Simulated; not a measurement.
input.yaml

```yaml
crystal:
  periodic: [false, false, false]
  atoms:
    - { symbol: C, position_ang: [1.4598, -1.8424, -0.7812] }
    - { symbol: C, position_ang: [1.4156, -0.2729, -0.8562] }
    - { symbol: C, position_ang: [2.08495, 0.30605, -2.12283] }
    - { symbol: C, position_ang: [3.51691, 0.18939, -2.18215] }
    - { symbol: C, position_ang: [4.10699, 0.5429, -3.56012] }
    - { symbol: Al, position_ang: [4.50368, 1.37634, -0.81918] }
    - { symbol: H, position_ang: [0.41, -2.1904, -0.92] }
    - { symbol: H, position_ang: [2.079, -2.1852, -1.6202] }
    - { symbol: H, position_ang: [1.8292, -2.1341, 0.2173] }
    - { symbol: H, position_ang: [1.86451, 0.17892, 0.02587] }
    - { symbol: H, position_ang: [0.34582, 0.00733, -0.87737] }
    - { symbol: H, position_ang: [1.58971, -0.21536, -3.03072] }
    - { symbol: H, position_ang: [1.81643, 1.40407, -2.21147] }
    - { symbol: H, position_ang: [3.924, -0.85147, -1.99573] }
    - { symbol: H, position_ang: [5.21554, 0.42238, -3.62445] }
    - { symbol: H, position_ang: [3.83074, 1.62775, -3.85707] }
    - { symbol: H, position_ang: [3.65604, -0.10278, -4.34207] }
    - { symbol: H, position_ang: [5.4293, 0.72156, 0.29607] }
    - { symbol: H, position_ang: [4.28937, 2.93149, -0.87438] }
basis:
  gaussian: { orbitals: STO-3G }
hamiltonian:
  xc: cam_b3lyp
relax:
  f_tol: 0.015
  max_steps: 40
output:
  orbitals: {}
```

Launched with:

```bash
$ dft run input.yaml --threads 1 --pin off --max-ram 2048MiB --backend cpu --events-out ev --progress --plain --runs-dir out
```

Hardware: 1 thread of Arm Neoverse V1, on a shared host.

Task: Roughly how long does this run take, and how much memory?

Result: 120 s, with a peak of 0.14 GiB, for 21 ionic steps.
